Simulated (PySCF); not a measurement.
Point-charge models of `COC(C)(C)COCF` against its computed dipole.

Coordinates (GFN2-xTB, Å) and charges (e) from the PBE0/pcSseg-1 density (PySCF):

```json
{"atom": "C1", "x": "-1.231", "y": "-1.388", "z": "-1.241", "Mulliken": "-0.0173", "IAO": "-0.2081", "Hirshfeld": "-0.0497", "ESP-fitted": "-0.0657"}
{"atom": "O2", "x": "-1.054", "y": "0.010", "z": "-1.263", "Mulliken": "-0.5083", "IAO": "-0.4084", "Hirshfeld": "-0.1423", "ESP-fitted": "-0.4179"}
{"atom": "C3", "x": "-0.575", "y": "0.631", "z": "-0.078", "Mulliken": "-0.2324", "IAO": "+0.2364", "Hirshfeld": "+0.0901", "ESP-fitted": "+0.5775"}
{"atom": "C4", "x": "-0.734", "y": "2.131", "z": "-0.351", "Mulliken": "-0.1600", "IAO": "-0.4207", "Hirshfeld": "-0.1239", "ESP-fitted": "-0.7204"}
{"atom": "C5", "x": "-1.369", "y": "0.235", "z": "1.169", "Mulliken": "-0.1920", "IAO": "-0.4407", "Hirshfeld": "-0.1315", "ESP-fitted": "-0.4665"}
{"atom": "C6", "x": "0.927", "y": "0.339", "z": "0.134", "Mulliken": "+0.1476", "IAO": "-0.0820", "Hirshfeld": "-0.0041", "ESP-fitted": "+0.0416"}
{"atom": "O7", "x": "1.134", "y": "-0.967", "z": "0.668", "Mulliken": "-0.5128", "IAO": "-0.3770", "Hirshfeld": "-0.1118", "ESP-fitted": "-0.2493"}
{"atom": "C8", "x": "2.438", "y": "-1.260", "z": "0.922", "Mulliken": "+0.3824", "IAO": "+0.2233", "Hirshfeld": "+0.0904", "ESP-fitted": "+0.1303"}
{"atom": "F9", "x": "2.931", "y": "-0.508", "z": "1.970", "Mulliken": "-0.3474", "IAO": "-0.3414", "Hirshfeld": "-0.1346", "ESP-fitted": "-0.2400"}
{"atom": "H10", "x": "-2.084", "y": "-1.678", "z": "-0.620", "Mulliken": "+0.0905", "IAO": "+0.1211", "Hirshfeld": "+0.0350", "ESP-fitted": "+0.0701"}
{"atom": "H11", "x": "-0.338", "y": "-1.909", "z": "-0.889", "Mulliken": "+0.1029", "IAO": "+0.1325", "Hirshfeld": "+0.0253", "ESP-fitted": "+0.0321"}
{"atom": "H12", "x": "-1.434", "y": "-1.671", "z": "-2.274", "Mulliken": "+0.1150", "IAO": "+0.1532", "Hirshfeld": "+0.0457", "ESP-fitted": "+0.1023"}
{"atom": "H13", "x": "-0.177", "y": "2.402", "z": "-1.243", "Mulliken": "+0.1171", "IAO": "+0.1461", "Hirshfeld": "+0.0406", "ESP-fitted": "+0.1691"}
{"atom": "H14", "x": "-1.784", "y": "2.352", "z": "-0.524", "Mulliken": "+0.1227", "IAO": "+0.1524", "Hirshfeld": "+0.0442", "ESP-fitted": "+0.1994"}
{"atom": "H15", "x": "-0.379", "y": "2.720", "z": "0.488", "Mulliken": "+0.1061", "IAO": "+0.1374", "Hirshfeld": "+0.0425", "ESP-fitted": "+0.1799"}
{"atom": "H16", "x": "-1.169", "y": "-0.799", "z": "1.436", "Mulliken": "+0.1310", "IAO": "+0.1512", "Hirshfeld": "+0.0335", "ESP-fitted": "+0.0997"}
{"atom": "H17", "x": "-1.078", "y": "0.868", "z": "2.002", "Mulliken": "+0.1140", "IAO": "+0.1457", "Hirshfeld": "+0.0452", "ESP-fitted": "+0.1246"}
{"atom": "H18", "x": "-2.432", "y": "0.363", "z": "0.982", "Mulliken": "+0.1187", "IAO": "+0.1433", "Hirshfeld": "+0.0411", "ESP-fitted": "+0.1368"}
{"atom": "H19", "x": "1.448", "y": "0.426", "z": "-0.830", "Mulliken": "+0.1131", "IAO": "+0.1288", "Hirshfeld": "+0.0361", "ESP-fitted": "+0.0509"}
{"atom": "H20", "x": "1.339", "y": "1.081", "z": "0.828", "Mulliken": "+0.1198", "IAO": "+0.1358", "Hirshfeld": "+0.0353", "ESP-fitted": "+0.0608"}
{"atom": "H21", "x": "3.109", "y": "-1.050", "z": "0.071", "Mulliken": "+0.0787", "IAO": "+0.1164", "Hirshfeld": "+0.0399", "ESP-fitted": "+0.0770"}
{"atom": "H22", "x": "2.497", "y": "-2.309", "z": "1.231", "Mulliken": "+0.1105", "IAO": "+0.1548", "Hirshfeld": "+0.0531", "ESP-fitted": "+0.1076"}
```

Q: Compute μ = Σ q r for each scheme (1 e·Å = 4.803 D) and compare with the dipole of the full density.

A: The full density gives (0.24, -0.61, -0.48) D, 0.81 D in size; dipole vectors point from the negative to the positive end.

```json
{"scheme": "Mulliken", "μx": "0.73", "μy": "-0.37", "μz": "-0.14", "size (D)": "0.83", "share of the full size (%)": "103", "angle to the full dipole (°)": "46"}
{"scheme": "IAO", "μx": "0.34", "μy": "-0.90", "μz": "-1.07", "size (D)": "1.44", "share of the full size (%)": "177", "angle to the full dipole (°)": "12"}
{"scheme": "Hirshfeld", "μx": "0.22", "μy": "-0.28", "μz": "-0.42", "size (D)": "0.55", "share of the full size (%)": "68", "angle to the full dipole (°)": "18"}
{"scheme": "ESP-fitted", "μx": "0.24", "μy": "-0.62", "μz": "-0.48", "size (D)": "0.82", "share of the full size (%)": "101", "angle to the full dipole (°)": "1"}
```

Q: Which set comes closest?

A: Length of the difference vector: ESP-fitted 0.01 D, Hirshfeld 0.33 D, Mulliken 0.64 D, IAO 0.66 D. Closest: ESP-fitted. The schemes that divide the density aren't constrained to reproduce the dipole.

Q: What is left for the Hirshfeld atoms' own dipoles?

A: The Hirshfeld atoms' densities add up to the full density, so μ = Σ q r + Σ (atomic dipoles). The atomic dipoles sum to (0.24, -0.61, -0.48) − (0.22, -0.28, -0.42) = (0.02, -0.33, -0.06) D, 0.33 D in size.

Q: With the origin at the mean of the coordinates, (0.000, 0.001, 0.118) Å, which are the largest single terms, by size, of the ESP-fitted dipole along the direction of the full one?

A: C4 +5.34, C5 +2.70, H15 -2.05, H14 -1.84, C3 -1.47 D; all 22 atoms together +0.82 D. The single terms depend on the origin, their sum doesn't.

Q: Give the size of the full dipole in other units.

A: 0.81 D = 0.320 au = 0.169 e·Å = 2.71 × 10⁻³⁰ C·m.

One conformer (not necessarily the lowest) at the GFN2-xTB geometry, without solvent, vibrations or thermal averaging.

These values come from a run that also computed NMR shieldings. On an Arm Neoverse V1 with one thread, no GPU, shared host, this took 46 s.

The values belong to the conformer `[CH3:1][O:2][C:3]([CH3:4])([CH3:5])[CH2:6][O:7][CH2:8][F:9]`: C1–O2–C3–C4 -170°, O2–C3–C6–O7 -79°, C3–C6–O7–C8 -178°, C6–O7–C8–F9 68°.
